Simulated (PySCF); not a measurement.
Question: What does the PBE0-D3(BJ)/def2-SVP structure of `CSc1ccc(S[SiH3])cc1` look like in three dimensions?

Answer: 
Z-matrix in Å and degrees, rows numbered from 1:
```
C 
S   1  1.7974
C   2  1.7608  1  103.16
C   3  1.3974  2  124.79  1    -2.39
C   4  1.3945  3  120.51  2  -179.77
C   5  1.3957  4  121.04  3     0.35
S   6  1.7761  5  125.15  4  -179.92
Si  7  2.1435  6  104.57  5    -7.02
C   6  1.4032  5  118.42  4    -0.35
C   9  1.3859  6  120.65  5     0.04
H   1  1.1001  2  111.92  3    63.78
H   1  1.1001  2  111.69  3   -60.16
H   1  1.0986  2  105.66  3  -178.16
H   4  1.0905  3  120.98  2     0.25
H   5  1.0926  4  118.01  3  -179.48
H   8  1.4934  7  111.92  6   -58.94
H   8  1.4940  7  112.52  6    63.77
H   8  1.4895  7  102.99  6  -177.81
H   9  1.0927  6  119.67  5  -179.92
H  10  1.0932  3  119.63  2    -0.45
```

S2 (sulfide sulfur) is bent (angle 103.2°). The C–S distances run from 1.761 Å (S2–C3, drawn single) to 1.797 Å (C1–S2, drawn single), a spread of 0.036 Å. S7 (sulfur bonded to C and Si) is bent (angle 104.6°). Si8 (SiH3 silicon) is distorted tetrahedral (angles from 103.0° to 112.5°).

The calculation used PySCF, PBE0-D3(BJ)/def2-SVP geometry optimisation, gas phase.

Point group: near Cs, missed by 0.27 Å at most; the miss may be what the optimiser left on a soft mode. Stationary, but not proved a minimum. The numbers are those of one conformer (C1–S2–C3–C4 -2°, C5–C6–S7–Si8 -7°).

Cost: the PBE0-D3(BJ)/def2-SVP geometry optimisation behind this (20 atoms in its input) needed 2.5 min on one thread (processor not recorded).
